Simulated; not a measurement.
The numbers below are computed, except where a source is named.
Species: Ds. Configuration: [Hg] 5f14 6p5.5 6d9 7s1 7p0.5 (fractional occupations, a model configuration). Code: a radial shooting solver on a logarithmic mesh with Libxc functionals. Model: Dirac Kohn-Sham, exchange-only PBE, spin-unpolarised, spherical densities, finite nucleus; open shells fill j = l - 1/2 first; Fermi nuclear charge, rms radius 6.05 fm (estimated from 0.836 A^(1/3) + 0.57 fm).

Spin-orbit splittings of the eigenvalues, e(l+1/2) - e(l-1/2), with zeta = 2 splitting/(2l+1) and mean radii in bohr:

shell  occ.  splitting (eV)  zeta (eV)  <r> j=l-1/2  <r> j=l+1/2
2p        6            9785       6523      0.03253      0.04556
3p        6            2355       1570       0.1021       0.1253
3d       10           411.9      164.8       0.1069       0.1133
4p        6           665.7      443.8       0.2324       0.2750
4d       10           109.6      43.86       0.2666       0.2781
4f       14           32.00      9.143       0.2577       0.2631
5p        6           187.5      125.0       0.4790       0.5640
5d       10           26.83      10.73       0.5996       0.6257
5f       14           5.365      1.533       0.7442       0.7627
6p      5.5           36.74      24.49        1.050        1.293
6d        9           2.518      1.007        1.807        1.991
7p      0.5           1.534      1.023        3.751        5.938

Cost: the calculation behind this took 0.22 s on one thread of Arm Neoverse V2. The host was shared with other jobs, which can slow a run.
